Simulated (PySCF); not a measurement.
## [Ce(ox)]2+: one run

[Ce(ox)]2+ (singlet). PySCF 2.14.0, RKS PBE0, Ce lcecp-2-SVP with ECP46, O def2-SVP, C def2-SVP; non-relativistic Hamiltonian with scalar-relativistic core potentials where named; density fitting; no spin-orbit coupling. Purpose: finer grid at the relaxed geometry.

```python
mol = gto.M(atom='''
Ce     0.00000     0.00000    -0.88592
O      1.22185    -0.00000     0.63952
O     -1.22185     0.00000     0.63952
C      0.78221    -0.00000     2.03721
C     -0.78221     0.00000     2.03721
O      1.49420    -0.00000     2.94558
O     -1.49420     0.00000     2.94558''',
    basis={'Ce': 'lcecp-2-SVP', 'O': 'def2-SVP', 'C': 'def2-SVP'},
    ecp={'Ce': 'lcecp-2-SVP'},
    charge=2, spin=0)
mf = dft.RKS(mol, xc='PBE0')
mf.grids.atom_grid = (75, 302)  # f atoms: unpruned, at least (60, 302)
mf = mf.density_fit()  # fitting sets: Ce AutoAux, O def2-universal-JKFIT, C def2-universal-JKFIT
mf.conv_tol = 1e-09; mf.max_cycle = 55
mf.kernel(dm0)  # dm0: converged density of the relaxed state
mf.nuc_grad_method().kernel()
```

Run from Python with OMP_NUM_THREADS=2; the lines above give its settings. Where DIIS fails, smearing, a level shift and second-order steps follow.
It took 25 s on 2 threads of Arm Neoverse V1, with other jobs on the host, with gradient, populations and further properties, from an already converged density.

The large-core potential holds the 4f shell empty.

(1) What are the Mulliken charges and spins?

(2) What forces act on the atoms (eV/Å)?

Results:

(1) 
```csv
atom,charge (e),spin (e)
Ce1,2.043,0.000
O2,-0.432,0.000
O3,-0.432,0.000
C4,0.323,0.000
C5,0.323,0.000
O6,0.087,0.000
O7,0.087,0.000
```

(2) 
```
Ce   0.00  0.00  0.00
O    0.00  0.00  0.00
O    0.00  0.00  0.00
C    0.01  0.00  0.00
C   -0.01  0.00  0.00
O    0.00  0.00  0.00
O    0.00  0.00  0.00
```
Forces carry noise of the integration grid, about 0.01 to 0.03 eV/Å.
